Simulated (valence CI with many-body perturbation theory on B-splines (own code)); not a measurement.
Forbidden lines of Th⁵⁰⁺

Computed by relativistic CI+MBPT: four valence electrons over a frozen Dirac-Fock core [Kr], a basis of 9 s, 9 p, 10 d, 8 f, 5 g, 3 h, 1 i functions for each j, with the one-electron correlation potential Σ1, the two-electron term Σ2, the three-electron term Σ3, Breit, model QED; selected CI, second order for the rest (own B-spline code, finite nucleus).

The last digits are not significant, and no measured levels were compared; by estimate large intervals hold to a few tenths of a per cent, small ones and those within an open d or f shell to about a per cent. The list stops below the first excitations out of the core. Only levels of the ground parity were solved; by the run's estimate the other parity begins above the list, which can be wrong where configurations are misplaced.

Lines 51 to 100 of 101 in falling wavelength, among levels below 1424600 cm⁻¹, chosen from the decays that carry over 1 % of a level's rate. Wavelengths and rates use the calculated energies. Electric multipoles are in the length gauge, E1 and E2 with the static RPA response of the core. S is in atomic units (e²a₀⁴ for E2 and M2, e²a₀⁶ for E3), for M1 in squared Bohr magnetons. Weak lines are less certain than strong ones. Lines between different terms over intervals too small for the method are left out, as are lines whose strength nearly cancels. The highest levels of a list are the least certain.

Levels are named by their leading jj configuration (3d3/2^4 stands for four electrons in 3d with j = 3/2), which in mixed levels can hold well under half, so a name can repeat and another be missing. Letters in brackets count levels of one name in rising energy.

| λ vac (nm) | Upper | Lower | Type | A (s⁻¹) | S (a.u.) |
| --- | --- | --- | --- | --- | --- |
| 23.86 | (4d3/2^2 4d5/2^2) J=2 [b] | (4d3/2^3 4d5/2) J=3 | M1 | 7.84e+03 | 1.97e-02 |
| 23.81 | (4d3/2^2 4d5/2^2) J=3 [b] | (4d3/2^3 4d5/2) J=2 | M1 | 2.25e+04 | 7.88e-02 |
| 23.60 | (4d3/2 4d5/2^3) J=3 [b] | (4d3/2^2 4d5/2^2) J=2 [b] | M1 | 2.94e+05 | 1.00e+00 |
| 23.45 | (4d3/2 4d5/2^3) J=5 | (4d3/2^2 4d5/2^2) J=5 | M1 | 3.90e+05 | 2.05e+00 |
| 23.43 | (4d3/2 4d5/2^3) J=2 [a] | (4d3/2^2 4d5/2^2) J=3 [b] | M1 | 6.70e+05 | 1.60e+00 |
| 23.29 | (4d3/2 4d5/2^3) J=3 [b] | (4d3/2^2 4d5/2^2) J=4 [b] | M1 | 2.28e+05 | 7.47e-01 |
| 23.24 | (4d3/2 4d5/2^3) J=1 [b] | (4d3/2^2 4d5/2^2) J=2 [c] | M1 | 6.13e+05 | 8.57e-01 |
| 23.22 | (4d3/2 4d5/2^3) J=6 | (4d3/2^2 4d5/2^2) J=5 | M1 | 6.52e+05 | 3.94e+00 |
| 23.17 | (4d3/2^2 4d5/2^2) J=2 [b] | (4d3/2^3 4d5/2) J=2 | M1 | 3.33e+05 | 7.68e-01 |
| 23.14 | (4d3/2 4d5/2^3) J=3 [c] | (4d3/2^2 4d5/2^2) J=2 [c] | M1 | 4.49e+05 | 1.44e+00 |
| 23.12 | (4d3/2^2 4d5/2^2) J=3 [b] | (4d3/2^3 4d5/2) J=4 | M1 | 6.17e+05 | 1.98e+00 |
| 22.97 | (4d3/2 4d5/2^3) J=3 [b] | (4d3/2^2 4d5/2^2) J=3 [b] | M1 | 6.56e+05 | 2.06e+00 |
| 22.92 | (4d3/2 4d5/2^3) J=3 [a] | (4d3/2^2 4d5/2^2) J=2 [a] | M1 | 1.66e+06 | 5.19e+00 |
| 22.81 | (4d3/2 4d5/2^3) J=2 [a] | (4d3/2^2 4d5/2^2) J=1 | M1 | 2.47e+05 | 5.45e-01 |
| 22.80 | (4d3/2^2 4d5/2^2) J=4 [b] | (4d3/2^3 4d5/2) J=4 | M1 | 4.59e+03 | 1.81e-02 |
| 22.48 | (4d3/2^3 4d5/2) J=2 | (4d3/2^4) J=0 | E2 | 1.46e+03 | 3.75e-03 |
| 22.33 | (4d3/2 4d5/2^3) J=2 [b] | (4d3/2^2 4d5/2^2) J=2 [c] | M1 | 6.94e+05 | 1.43e+00 |
| 22.22 | (4d3/2 4d5/2^3) J=5 | (4d3/2^2 4d5/2^2) J=4 [a] | M1 | 2.47e+05 | 1.11e+00 |
| 21.92 | (4d3/2 4d5/2^3) J=1 [a] | (4d3/2^2 4d5/2^2) J=0 [a] | M1 | 1.28e+06 | 1.50e+00 |
| 21.88 | (4d3/2 4d5/2^3) J=1 [a] | (4d3/2^2 4d5/2^2) J=2 [a] | M1 | 1.44e+06 | 1.68e+00 |
| 21.24 | (4d3/2^2 4d5/2^2) J=2 [c] | (4d3/2^3 4d5/2) J=3 | M1 | 1.04e+06 | 1.85e+00 |
| 21.06 | (4d3/2 4d5/2^3) J=0 | (4d3/2^2 4d5/2^2) J=1 | M1 | 1.31e+06 | 4.55e-01 |
| 21.02 | (4d3/2 4d5/2^3) J=2 [a] | (4d3/2^2 4d5/2^2) J=3 [a] | M1 | 5.80e+05 | 1.00e+00 |
| 20.75 | (4d3/2 4d5/2^3) J=1 [b] | (4d3/2^2 4d5/2^2) J=2 [b] | M1 | 4.20e+04 | 4.17e-02 |
| 20.69 | (4d3/2^2 4d5/2^2) J=2 [c] | (4d3/2^3 4d5/2) J=2 | M1 | 3.52e+05 | 5.78e-01 |
| 20.65 | (4d3/2 4d5/2^3) J=3 [b] | (4d3/2^2 4d5/2^2) J=3 [a] | M1 | 1.71e+05 | 3.91e-01 |
| 20.44 | (4d3/2 4d5/2^3) J=3 [c] | (4d3/2^2 4d5/2^2) J=4 [b] | M1 | 7.40e+04 | 1.64e-01 |
| 20.42 | (4d3/2 4d5/2^3) J=3 [b] | (4d3/2^2 4d5/2^2) J=4 [a] | M1 | 1.93e+05 | 4.27e-01 |
| 20.36 | (4d3/2^2 4d5/2^2) J=4 [c] | (4d3/2^3 4d5/2) J=3 | M1 | 3.73e+05 | 1.05e+00 |
| 20.12 | (4d3/2^2 4d5/2^2) J=2 [b] | (4d3/2^3 4d5/2) J=1 | M1 | 4.46e+04 | 6.73e-02 |
| 20.03 | (4d3/2 4d5/2^3) J=4 [b] | (4d3/2^2 4d5/2^2) J=3 [b] | M1 | 4.30e+05 | 1.15e+00 |
| 20.01 | (4d3/2 4d5/2^3) J=2 [b] | (4d3/2^2 4d5/2^2) J=2 [b] | M1 | 4.42e+04 | 6.57e-02 |
| 19.80 | (4d3/2 4d5/2^3) J=1 [b] | (4d3/2^2 4d5/2^2) J=1 | M1 | 3.26e+05 | 2.82e-01 |
| 19.78 | (4d3/2 4d5/2^3) J=3 [b] | (4d3/2^2 4d5/2^2) J=2 [a] | M1 | 4.06e+04 | 8.15e-02 |
| 19.56 | (4d3/2 4d5/2^3) J=2 [b] | (4d3/2^2 4d5/2^2) J=3 [b] | M1 | 1.29e+05 | 1.79e-01 |
| 19.13 | (4d3/2 4d5/2^3) J=2 [b] | (4d3/2^2 4d5/2^2) J=1 | M1 | 2.75e+05 | 3.56e-01 |
| 18.87 | (4d3/2 4d5/2^3) J=4 [b] | (4d3/2^2 4d5/2^2) J=5 | M1 | 5.07e+05 | 1.14e+00 |
| 18.39 | (4d3/2^2 4d5/2^2) J=2 [d] | (4d3/2^3 4d5/2) J=3 | M1 | 1.84e+04 | 2.12e-02 |
| 18.39 | (4d3/2^2 4d5/2^2) J=2 [d] | (4d3/2^3 4d5/2) J=3 | E2 | 2.88e+03 | 2.70e-03 |
| 18.37 | (4d3/2 4d5/2^3) J=3 [c] | (4d3/2^2 4d5/2^2) J=3 [a] | M1 | 9.28e+04 | 1.49e-01 |
| 18.24 | (4d3/2 4d5/2^3) J=4 [b] | (4d3/2^2 4d5/2^2) J=3 [a] | M1 | 3.07e+04 | 6.23e-02 |
| 18.07 | (4d3/2 4d5/2^3) J=4 [b] | (4d3/2^2 4d5/2^2) J=4 [a] | M1 | 1.18e+05 | 2.32e-01 |
| 17.98 | (4d3/2^2 4d5/2^2) J=2 [d] | (4d3/2^3 4d5/2) J=2 | M1 | 4.17e+04 | 4.49e-02 |
| 17.98 | (4d3/2^2 4d5/2^2) J=2 [d] | (4d3/2^3 4d5/2) J=2 | E2 | 9.28e+02 | 7.78e-04 |
| 17.85 | (4d3/2 4d5/2^3) J=2 [b] | (4d3/2^2 4d5/2^2) J=3 [a] | M1 | 2.04e+05 | 2.15e-01 |
| 17.77 | (4d3/2 4d5/2^3) J=1 [b] | (4d3/2^2 4d5/2^2) J=0 [a] | M1 | 1.15e+05 | 7.18e-02 |
| 17.74 | (4d3/2 4d5/2^3) J=1 [b] | (4d3/2^2 4d5/2^2) J=2 [a] | M1 | 3.62e+05 | 2.25e-01 |
| 16.09 | (4d3/2^2 4d5/2^2) J=2 [d] | (4d3/2^3 4d5/2) J=1 | M1 | 2.19e+03 | 1.69e-03 |
| 15.96 | (4d3/2^2 4d5/2^2) J=0 [b] | (4d3/2^3 4d5/2) J=2 | E2 | 8.79e+03 | 8.14e-04 |
| 14.45 | (4d3/2^2 4d5/2^2) J=0 [b] | (4d3/2^3 4d5/2) J=1 | M1 | 3.14e+05 | 3.51e-02 |

The calculation behind this needed 2.3 min (wall time) on one thread of AMD EPYC 7R43 (Zen 3). The host was shared with other jobs.
